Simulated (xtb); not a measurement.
xtb input (GFN2-xTB):

```bash
xtb mol.xyz --gfn 2 --ohess tight --chrg 0 --uhf 1
```
mol.xyz:
```
6

B     -1.49543060     0.10169581     0.12167764
C     -0.22736996    -0.51768477    -0.39191743
C      0.55681839     0.33528432     0.23389750
O     -0.51408191     0.98366833     0.67510858
H      0.06866517    -1.46288639    -0.92603117
H      1.67640614     0.51535683     0.28926197
```

Output:

```
-----------------------------------------------------------
     |                   =====================                   |
     |                           x T B                           |
     |                   =====================                   |
     |                         S. Grimme                         |
     |          Mulliken Center for Theoretical Chemistry        |
     |                    University of Bonn                     |
      -----------------------------------------------------------

   xtb is free software: you can redistribute it and/or modify it under
   the terms of the GNU Lesser General Public License as published by
   the Free Software Foundation, either version 3 of the License, or
   (at your option) any later version.

   xtb is distributed in the hope that it will be useful,
   but WITHOUT ANY WARRANTY; without even the implied warranty of
   MERCHANTABILITY or FITNESS FOR A PARTICULAR PURPOSE.  See the
   GNU Lesser General Public License for more details.

   Cite this work as:
   * C. Bannwarth, E. Caldeweyher, S. Ehlert, A. Hansen, P. Pracht,
     J. Seibert, S. Spicher, S. Grimme, WIREs Comput. Mol. Sci., 2020, 11,
     e01493. DOI: 10.1002/wcms.1493

   for GFN2-xTB:
   * C. Bannwarth, S. Ehlert and S. Grimme., J. Chem. Theory Comput., 2019,
     15, 1652-1671. DOI: 10.1021/acs.jctc.8b01176
   for GFN1-xTB:
   * S. Grimme, C. Bannwarth, P. Shushkov, J. Chem. Theory Comput., 2017,
     13, 1989-2009. DOI: 10.1021/acs.jctc.7b00118
   for GFN0-xTB:
   * P. Pracht, E. Caldeweyher, S. Ehlert, S. Grimme, ChemRxiv, 2019, preprint.
     DOI: 10.26434/chemrxiv.8326202.v1
   for GFN-FF:
   * S. Spicher and S. Grimme, Angew. Chem. Int. Ed., 2020, 59, 15665-15673.
     DOI: 10.1002/anie.202004239

   for ALPB and GBSA implicit solvation:
   * S. Ehlert, M. Stahn, S. Spicher, S. Grimme, J. Chem. Theory Comput.,
     2021, 17, 4250-4261. DOI: 10.1021/acs.jctc.1c00471

   for ddCOSMO and CPCM-X implicit solvation:
   * M. Stahn, S. Ehlert, S. Grimme, J. Phys. Chem. A,
     2023, XX, XXXX-XXXX. DOI: 10.1021/acs.jpca.3c04382

   for DFT-D4:
   * E. Caldeweyher, C. Bannwarth and S. Grimme, J. Chem. Phys., 2017,
     147, 034112. DOI: 10.1063/1.4993215
   * E. Caldeweyher, S. Ehlert, A. Hansen, H. Neugebauer, S. Spicher,
     C. Bannwarth and S. Grimme, J. Chem. Phys., 2019, 150, 154122.
     DOI: 10.1063/1.5090222
   * E. Caldeweyher, J.-M. Mewes, S. Ehlert and S. Grimme, Phys. Chem. Chem. Phys.
     2020, 22, 8499-8512. DOI: 10.1039/D0CP00502A

   for sTDA-xTB:
   * S. Grimme and C. Bannwarth, J. Chem. Phys., 2016, 145, 054103.
     DOI: 10.1063/1.4959605

   in the mass-spec context:
   * V. Asgeirsson, C. Bauer and S. Grimme, Chem. Sci., 2017, 8, 4879.
[...]
   center of mass at/Å    :       -0.3229755       0.3018378       0.1464064
  moments of inertia/u·Å² :        0.2158207E+02   0.3888532E+02   0.5832778E+02
rotational constants/cm⁻¹ :        0.7810943E+00   0.4335217E+00   0.2890155E+00

 * 6 selected distances

     #   Z          #   Z                                           value/Å
     1   5 B        2   6 C                                       1.5349112 (max)
     2   6 C        3   6 C                                       1.3565590
     1   5 B        4   8 O                                       1.3812975
     3   6 C        4   8 O                                       1.4045214
     2   6 C        5   1 H                                       1.0695199 (min)
     3   6 C        6   1 H                                       1.0773803

 * 5 distinct bonds (by element types)

   Z      Z             #   av. dist./Å        max./Å        min./Å
   1 H    6 C           2     1.0734501     1.0773803     1.0695199
   5 B    6 C           1     1.5349112     1.5349112     1.5349112
Molecule has no symmetry elements
It seems to be the C1 point group
   6 C    6 C           1     1.3565590     1.3565590     1.3565590
   5 B    8 O           1     1.3812975     1.3812975     1.3812975
   6 C    8 O           1     1.4045214     1.4045214     1.4045214

           -------------------------------------------------
          |               Frequency Printout                |
           -------------------------------------------------
 projected vibrational frequencies (cm⁻¹)
eigval :       -0.00    -0.00    -0.00     0.00     0.00     0.00
eigval :      435.15   664.39   718.21   788.67   816.38   885.15
eigval :     1040.48  1106.46  1218.74  1500.51  3056.71  3173.45
 reduced masses (amu)
   1: 11.97   2: 13.78   3: 11.97   4: 11.40   5: 12.19   6:  9.87   7: 10.15   8:  7.85
   9:  4.51  10: 10.25  11: 11.26  12:  6.10  13:  4.77  14:  5.59  15: 11.89  16: 11.19
  17:  1.85  18:  1.96
 IR intensities (km·mol⁻¹)
   1:  0.10   2:  0.69   3:  1.67   4:  0.23   5:  1.50   6:  2.48   7: 70.60   8: 11.10
   9: 21.57  10: 35.71  11: 29.15  12: 13.98  13: 14.69  14: 15.60  15:114.67  16: 60.19
  17: 10.50  18: 17.22
 Raman intensities (Ä⁴*amu⁻¹)
   1:  0.00   2:  0.00   3:  0.00   4:  0.00   5:  0.00   6:  0.00   7:  0.00   8:  0.00
   9:  0.00  10:  0.00  11:  0.00  12:  0.00  13:  0.00  14:  0.00  15:  0.00  16:  0.00
  17:  0.00  18:  0.00
 output can be read by thermo (or use thermo option).
 writing <g98.out> molden fake output.
 recommended (thermochemical) frequency scaling factor: 1.0
           -------------------------------------------------
          |             Thermodynamic Functions             |
           -------------------------------------------------

c1  symmetry found (for desy threshold:  0.10E+00) used in thermo

          ...................................................
          :                      SETUP                      :
          :.................................................:
          :  # frequencies                          12      :
          :  # imaginary freq.                       0      :
          :  linear?                             false      :
          :  only rotor calc.                    false      :
          :  symmetry                               c1      :
          :  rotational number                       1      :
          :  scaling factor                  1.0000000      :
          :  rotor cutoff                   50.0000000 cm⁻¹ :
          :  imag. cutoff                  -20.0000000 cm⁻¹ :
          :.................................................:

    mode    ω/cm⁻¹     T·S(HO)/kcal·mol⁻¹    T·S(FR)/kcal·mol⁻¹   T·S(vib)
   ------------------------------------------------------------------------
   ------------------------------------------------------------------------

   temp. (K)  partition function   enthalpy   heat capacity  entropy
                                   cal/mol     cal/K/mol   cal/K/mol   J/K/mol
 298.15  VIB   1.32                  501.373      5.779      2.228
         ROT  0.169E+05              888.752      2.981     22.327
         INT  0.222E+05             1390.125      8.760     24.555
         TR   0.372E+27             1481.254      4.968     37.800
         TOT                        2871.3792    13.7282    62.3550   260.8934

       T/K    H(0)-H(T)+PV         H(T)/Eh          T*S/Eh         G(T)/Eh
   ------------------------------------------------------------------------
    298.15    0.457583E-02    0.396694E-01    0.296269E-01    0.100425E-01
   ------------------------------------------------------------------------

         :::::::::::::::::::::::::::::::::::::::::::::::::::::
         ::                  THERMODYNAMIC                  ::
         :::::::::::::::::::::::::::::::::::::::::::::::::::::
         :: total free energy         -10.440733565073 Eh   ::
         ::.................................................::
         :: total energy              -10.450776096470 Eh   ::
         :: zero point energy           0.035093580946 Eh   ::
         :: G(RRHO) w/o ZPVE           -0.025051049549 Eh   ::
         :: G(RRHO) contrib.            0.010042531397 Eh   ::
Note: The following floating-point exceptions are signalling: IEEE_DENORMAL
normal termination of xtb
         :::::::::::::::::::::::::::::::::::::::::::::::::::::

optimized geometry written to: xtbopt.xyz

           -------------------------------------------------
          | TOTAL ENERGY              -10.450776096470 Eh   |
          | TOTAL ENTHALPY            -10.411106681480 Eh   |
          | TOTAL FREE ENERGY         -10.440733565073 Eh   |
          | GRADIENT NORM               0.000155641511 Eh/α |
          | HOMO-LUMO GAP               2.228421897855 eV   |
           -------------------------------------------------

------------------------------------------------------------------------
------------------------------------------------------------------------
 total:
 SCF:
 ANC optimizer:
 analytical hessian:
```
